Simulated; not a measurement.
Species: the zinc ion Zn2+. Configuration: [Ar] 3d8 4s2 (not the ground configuration).

Calculated with a radial shooting solver on a logarithmic mesh with Libxc functionals: scalar-relativistic Kohn-Sham, PBE, spin-unpolarised, spherical densities, point nucleus.

Energy parts (Ry):
total: -3588.08649
kinetic: 3645.51186
electron-nucleus: -8571.82086
Hartree: 1478.63842
exchange-correlation: -140.41591

Orbitals (lengths in bohr, moments of r in powers of bohr; r(90%) holds 90 % of the orbital's charge):
\begin{tabular}{lrrrrr}
orbital & occ. & eigenvalue (Ry) & <1/r> & <r^4> & r(90%) \\ \hline
1s & 2 & -702.9822 & 30.23 & 0.00002983 & 0.0899 \\
2s & 2 & -88.09610 & 6.586 & 0.006326 & 0.350 \\
2p & 6 & -76.74544 & 6.461 & 0.004690 & 0.324 \\
3s & 2 & -12.27150 & 2.114 & 0.4381 & 1.01 \\
3p & 6 & -8.87380 & 1.969 & 0.5704 & 1.07 \\
3d & 8 & -3.37446 & 1.644 & 1.486 & 1.33 \\
4s & 2 & -2.03970 & 0.6419 & 34.87 & 3.01 \\
4p & 0 & -1.41028 & 0.5328 & 72.27 & 3.62 \\
\end{tabular}

The highest occupied level is 4s at -27.752 eV. Summed over all electrons, <r^2> = 20.75 bohr^2, which gives a Langevin (diamagnetic) susceptibility term of -16.4 x 10^-6 cm^3/mol.

Time and hardware: the calculation behind this took 0.13 s of wall time on one thread (processor not recorded).
